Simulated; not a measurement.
Excited configurations of Db III: one electron is placed in a higher orbital outside [Rn] 5f14 6d2. The ground configuration is [Rn] 5f14 6d2 7s1. All-electron calculation, Dirac Kohn-Sham, LDA (Slater exchange, Perdew-Wang correlation), spin-unpolarised, spherical densities, finite nucleus; open shells fill j = l - 1/2 first; Fermi nuclear charge, rms radius 5.96 fm (estimated from 0.836 A^(1/3) + 0.57 fm). Program: a radial shooting solver on a logarithmic mesh with Libxc functionals. Excitation = E - E(ground); binding = E(ion) - E, where the ion is the core of charge +3; n* = 3/sqrt(2 binding) in atomic units, and the quantum defect is n - n*.

outer orbital  excitation (eV)  binding (eV)     n*  quantum defect  eigenvalue (eV)  <r> (bohr)
6f5/2                   16.430         8.236  3.856           2.144           -6.431       5.344
7p1/2                    5.814        18.852  2.549           4.451          -15.608       3.226
7d3/2                   14.600        10.066  3.488           3.512           -8.322       5.352
7f5/2                   19.217         5.450  4.740           2.260           -4.503       9.493

The Delta-SCF ionisation energy is 24.667 eV (NIST Atomic Spectra Database: 23 eV, theoretical). Self-interaction in the functional shifts the binding energies and quantum defects, so they are the method's values and not measured ones. Spin polarisation and multiplet splitting are left out, so open shells lie too high by an amount that depends on their filling.

Beside tabulated values, note that spin-unpolarised runs miss the spin-polarisation part of the exchange energy of open shells.

Cost: 6 timed runs behind this took 0.19 to 0.24 s of wall time each (median 0.23 s), on one thread (processor not recorded).
